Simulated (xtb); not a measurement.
CBr3, charge +1, singlet, at a GFN2-xTB geometry (a state made from the parent by changing its charge); GFN1-xTB in xtb.

Input for xtb:
```
$ xtb mol.xyz --gfn 1 --chrg 1 --grad --json

# file mol.xyz
4

Br    -0.89420503     1.58532861     0.04894498
C      0.00008981    -0.00042773     0.01522418
Br    -0.92646503    -1.56696295    -0.03942971
Br     1.82065466    -0.01829233    -0.01212513
```

What the program printed (banner, timings and long lists left out):

```
   ID    Z sym.   atoms
    1   35 Br     1, 3, 4
    2    6 C      2

           -------------------------------------------------
          |                Calculation Setup                |
           -------------------------------------------------

           -------------------------------------------------
          |                 G F N 1 - x T B                 |
           -------------------------------------------------

          ...................................................
          :                      SETUP                      :
          :.................................................:
          :  # basis functions                  34          :
          :  # atomic orbitals                  31          :
          :  # shells                           11          :
          :  # electrons                        24          :
          :  # halogen bonds                     0          :
          :  max. iterations                   250          :
          :  Hamiltonian                  GFN1-xTB          :
          :  restarted?                      false          :
          :  GBSA solvation                  false          :
          :  PC potential                    false          :
          :  electronic temp.          300.0000000     K    :
          :  accuracy                    1.0000000          :
          :  -> integral cutoff          0.2500000E+02      :
          :  -> integral neglect         0.1000000E-07      :
          :  -> SCF convergence          0.1000000E-05 Eh   :
          :  -> wf. convergence          0.2000000E-04 e    :
          :  Broyden damping             0.4000000          :
          :  net charge                          1          :
          :  unpaired electrons                  0          :
          ...................................................

 iter      E             dE          RMSdq      gap      omega  full diag
   1    -12.6398563 -0.126399E+02  0.852E+00    4.33       0.0  T
   2    -12.8162630 -0.176407E+00  0.115E+01    1.17       1.0  T
   3    -13.2269986 -0.410736E+00  0.257E+00    2.38       1.0  T
   4    -13.2013929  0.256057E-01  0.234E+00    2.06       1.0  T
   5    -13.2269824 -0.255895E-01  0.137E-01    2.42       1.0  T
   6    -13.2270739 -0.914733E-04  0.199E-02    2.39       2.5  T
   7    -13.2270760 -0.211738E-05  0.362E-03    2.39      13.8  T
   8    -13.2270760 -0.582018E-07  0.177E-05    2.40    2829.2  T
   9    -13.2270760 -0.444089E-12  0.122E-05    2.40    4083.1  T

   *** convergence criteria satisfied after 9 iterations ***

         :::::::::::::::::::::::::::::::::::::::::::::::::::::
         ::                     SUMMARY                     ::
         :::::::::::::::::::::::::::::::::::::::::::::::::::::
         :: total energy             -13.171527371228 Eh    ::
         :: gradient norm              0.023958571049 Eh/a0 ::
         :: HOMO-LUMO gap              2.395249036300 eV    ::
         ::.................................................::
         :: SCC energy               -13.227076036764 Eh    ::
         :: -> electrostatic           0.162810126112 Eh    ::
         :: repulsion energy           0.057550818549 Eh    ::
         :: dispersion energy         -0.002002153014 Eh    ::
         :: halogen bond corr.         0.000000000000 Eh    ::
         :: add. restraining           0.000000000000 Eh    ::
         :: total charge               1.000000000000 e     ::
         :::::::::::::::::::::::::::::::::::::::::::::::::::::

           -------------------------------------------------
          |                Property Printout                |
           -------------------------------------------------

    * Orbital Energies and Occupations

         #    Occupation            Energy/Eh            Energy/eV
      -------------------------------------------------------------
         1        2.0000           -1.0575013             -28.7761
         2        2.0000           -1.0562970             -28.7433
         3        2.0000           -1.0562969             -28.7433
         4        2.0000           -0.9237780             -25.1373
         5        2.0000           -0.8472262             -23.0542
         6        2.0000           -0.8472262             -23.0542
         7        2.0000           -0.8235721             -22.4105
         8        2.0000           -0.7596468             -20.6710
         9        2.0000           -0.7596468             -20.6710
        10        2.0000           -0.7567727             -20.5928
        11        2.0000           -0.7567727             -20.5928
        12        2.0000           -0.7446534             -20.2630 (HOMO)
        13                         -0.6566296             -17.8678 (LUMO)
        14                         -0.5794846             -15.7686
        15                         -0.5265697             -14.3287
        16                         -0.5265696             -14.3287
        17                         -0.4330291             -11.7833
        18                         -0.4324752             -11.7682
        19                         -0.4324751             -11.7682
        20                         -0.4182109             -11.3801
        21                         -0.4182109             -11.3801
        22                         -0.4031599             -10.9705
        23                         -0.3937621             -10.7148
       ...                                ...                  ...
        31                          0.1304793               3.5505
      -------------------------------------------------------------
                  HL-Gap            0.0880238 Eh            2.3952 eV
             Fermi-level           -0.7006415 Eh          -19.0654 eV

  Mulliken/CM5 charges         n(s)   n(p)   n(d)
     1Br    0.20283  0.21982   1.938  4.847  0.012
     2C     0.39152  0.34053   1.164  2.445  0.000
     3Br    0.20283  0.21982   1.938  4.847  0.012
     4Br    0.20283  0.21982   1.938  4.847  0.012

Wiberg/Mayer (AO) data.
largest (>0.10) Wiberg bond orders for each atom

 ---------------------------------------------------------------------------
     #   Z sym  total        # sym  WBO       # sym  WBO       # sym  WBO
 ---------------------------------------------------------------------------
     1  35 Br   1.549 --     2 C    1.288     4 Br   0.130     3 Br   0.130
     2   6 C    3.865 --     4 Br   1.288     3 Br   1.288     1 Br   1.288
     3  35 Br   1.549 --     2 C    1.288     4 Br   0.130     1 Br   0.130
     4  35 Br   1.549 --     2 C    1.288     3 Br   0.130     1 Br   0.130
 ---------------------------------------------------------------------------

Topologies differ in total number of bonds
Writing topology from bond orders to xtbtopo.mol

 dipole moment from electron density (au)
     X       Y       Z
   0.0001  -0.0002   0.0084  total (Debye):    0.021

           -------------------------------------------------
          | TOTAL ENERGY              -13.171527371228 Eh   |
          | GRADIENT NORM               0.023958571049 Eh/α |
          | HOMO-LUMO GAP               2.395249036300 eV   |
           -------------------------------------------------

normal termination of xtb
```
